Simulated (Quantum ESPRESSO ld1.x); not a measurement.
The numbers below are computed, except where a source is named.
The germanium ion Ge2+, configuration [Ar] 3d10 4s2 (the NIST ground configuration). Level of theory: Dirac Kohn-Sham, revPBE, spin-unpolarised, spherical densities, point nucleus; speed of light set to 13703.6 atomic units (100 times the physical value, a model run) (ld1.x of Quantum ESPRESSO 7.5).

Normalised radial functions P(r) = r R(r) (large component), r in bohr:

r           3s1/2   3d3/2
0.006726   0.2316  0.0001
0.007645   0.2551  0.0002
0.008758   0.2813  0.0003
0.009954   0.3066  0.0004
0.0114     0.3338  0.0006
0.01296    0.3588  0.0008
0.01485    0.3836  0.0012
0.01688    0.4042  0.0018
0.01934    0.4212  0.0026
0.02198    0.4309  0.0037
0.02518    0.4321  0.0054
0.02862    0.4221  0.0076
0.03279    0.3969  0.0110
0.03726    0.3568  0.0155
0.04269    0.2943  0.0221
0.04852    0.2151  0.0306
0.05559    0.1087  0.0430
0.06318   -0.0110  0.0588
0.07239   -0.1552  0.0810
0.08227   -0.3005  0.1086
0.09426   -0.4545  0.1465
0.1071    -0.5861  0.1917
0.1227    -0.6945  0.2516
0.1395    -0.7499  0.3200
0.1598    -0.7412  0.4060
0.1816    -0.6566  0.4989
0.2081    -0.4795  0.6081
0.2365    -0.2348  0.7174
0.271      0.0902  0.8346
0.308      0.4291  0.9394
0.3528     0.7844  1.0366
0.401      1.0740  1.1067
0.4594     1.2947  1.1503
0.5222     1.3966  1.1573
0.5983     1.3854  1.1272
0.68       1.2751  1.0657
0.779      1.0815  0.9710
0.8854     0.8622  0.8616
1.014      0.6267  0.7326
1.153      0.4295  0.6075
1.321      0.2633  0.4787
1.501      0.1518  0.3676
1.72       0.0761  0.2647
1.955      0.0355  0.1847
2.24       0.0138  0.1181
2.545      0.0049  0.0723
2.916      0.0014  0.0394
3.314      0.0004  0.0204
3.797      0.0001  0.0091
4.316      0.0000  0.0038
4.944      0.0000  0.0013
5.62       0.0000  0.0004
6.438      0.0000  0.0001

3s1/2: eigenvalue -182.89 eV, 2 radial nodes at r = 0.0625, 0.261 bohr, <r> = 0.635 bohr, 90 % of the charge inside 0.949 bohr. 3d3/2: eigenvalue -49.913 eV, 0 radial nodes, <r> = 0.728 bohr, 90 % of the charge inside 1.23 bohr.

The calculation behind this took 0.65 s on one thread (processor not recorded).
